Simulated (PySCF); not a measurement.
Species: C₆H₄ClF.
Atom-mapped SMILES: `[F:1][c:2]1[cH:3][cH:4][c:5]([Cl:6])[cH:7][cH:8]1` (hydrogens: H9 on C3; H10 on C4; H11 on C7; H12 on C8)

Computed, not measured: core-valence-separated Tamm–Dancoff BHandHLYP/aug-pcX-1 (pcseg-1 on H, def2-SVPD on Cl) in PySCF, non-relativistic, gas phase, PBE0-D3(BJ)/def2-SVP geometry. BHandHLYP without relativity tends to put these K edges a few eV too low, so spacings mean more than positions.

Question: Give energies, oscillator strengths and core holes at the C K edge.

Answer: 
| E (eV) | f | core hole on | main final orbital | polarisation |
| --- | --- | --- | --- | --- |
| 283.13 | 0.1015 | C4/C7 | LUMO (2 roots, f summed) | out of plane |
| 283.21 | 0.1347 | C3/C8 | LUMO (2 roots, f summed) | out of plane |
| 284.53 | 0.0661 | C5 | LUMO+1 (83 %) | out of plane |
| 285.17 | 0.0731 | C2 | LUMO+1 (78 %) | out of plane |
| 285.43 | 0.0003 | C3/C8 | LUMO+1 (2 roots, f summed) | – |
| 285.63 | 0.0003 | C4/C7 | LUMO+1 (2 roots, f summed) | – |
| 285.70 | 0.0577 | C5 | spread | in plane |
| 286.34 | 0.0178 | C4/C7 | LUMO+2 (2 roots, f summed) | in plane |
| 286.36 | 0.0583 | C3/C8 | LUMO+2 (2 roots, f summed) | in plane |
| 286.47 | 0.0000 | C5 | LUMO (98 %) | – |
| 287.27 | 0.0000 | C2 | LUMO (98 %) | – |
| 287.55 | 0.0015 | C3/C8 | LUMO+5 (2 roots, f summed) | in plane |
| 287.59 | 0.0014 | C4/C7 | spread (2 roots, f summed) | in plane |
| 287.90 | 0.0064 | C3/C8 | LUMO+2 (2 roots, f summed) | in plane |
| 288.01 | 0.0055 | C4/C7 | LUMO+4 (2 roots, f summed) | in plane |
| 288.05 | 0.0009 | C3/C8 | LUMO+3 (2 roots, f summed) | – |

The first line with a tenth or more of the strongest one's intensity is at 283.13 eV (f = 0.102, sum of 2), with the hole on C4/C7 (aromatic CH carbon), polarised out of plane: a 1s→π* resonance. The strongest listed is at 283.21 eV (f = 0.135, sum of 2; C3/C8, 1s→π*).

Question: List the fluorine K-edge absorption lines.

Answer: 
```
E (eV)       f  core hole on  main final orbital  polarisation
686.16  0.0089            F1       LUMO+1 (89 %)  out of plane
686.53  0.0235            F1              spread      in plane
686.83  0.0000            F1         LUMO (99 %)             –
687.51  0.0124            F1       LUMO+2 (39 %)      in plane
688.22  0.0022            F1       LUMO+3 (68 %)      in plane
688.75  0.0057            F1       LUMO+2 (54 %)      in plane
688.83  0.0030            F1       LUMO+8 (70 %)  out of plane
```

The first line with a tenth or more of the strongest one's intensity is at 686.16 eV (f = 0.009), with the hole on F1 (aryl fluorine), polarised out of plane. The strongest listed is at 686.53 eV (f = 0.023; F1).

Roots within 0.03 eV whose holes lie on the same, on equivalent or on shared atoms are summed into one line, and the highest roots are left out, as the search may have cut off their partners. Final orbitals are the ground state's empty Kohn–Sham orbitals. A dash: too weak, shared between unlike atoms, or no plane or axis to refer to.

Question: What are the wavelength and the wavenumber of the 285.70 eV line?

Answer: λ = 12398.42 eV Å/285.70 eV = 43.397 Å; 2.3043 × 10⁶ cm⁻¹.

The list ends where the root search ended, not at a threshold.

The PySCF run behind this (12 atoms in its input) took 33 s of wall time on one thread (processor not recorded).
